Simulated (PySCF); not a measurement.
## Po²⁺: ionisation energy

Po²⁺ [Xe] 4f14 5d10 6s2 6p2 [6p1/2^2, M_J = 0] → Po³⁺ [Xe] 4f14 5d10 6s2 6p1 [6p1/2^1, M_J = 1/2], as a difference of total energies. Calculation: PySCF 2.14, in x2c-TZVPPall-2c; the two-component X2C-1e Hamiltonian. Correlated levels: [Kr] 4d10 4f14 frozen; the 24 highest virtual spinors dropped. "Screened" scales the spin-orbit matrix elements by Boettger's factors to mimic the two-electron term; Breit and QED terms are absent.

Order these methods by the ionisation energy they give, lowest first.
A. GMP2 (screened spin-orbit)
B. GMP2 (spin-free)
C. GHF (spin-free)
D. GHF (screened spin-orbit)

C (25.529 eV), B (26.128 eV), D (26.403 eV), A (27.205 eV).

The spin-free rows relax to the high-spin LS determinant and lack the spin-orbit shift.

Errors of the correlated levels include the incompleteness of this basis and the frozen core.

The labels give the starting determinants; with spin-orbit coupling the two ends relaxed to ⟨J²⟩ = 0.00, ⟨L²⟩ = 1.52, ⟨S²⟩ = 1.52 and ⟨J²⟩ = 0.76, ⟨L²⟩ = 2.22, ⟨S²⟩ = 0.96.

For comparison: 27.3 ± 0.7 eV (semi-empirical (NIST evaluation); NIST Atomic Spectra Database, ionization energies).
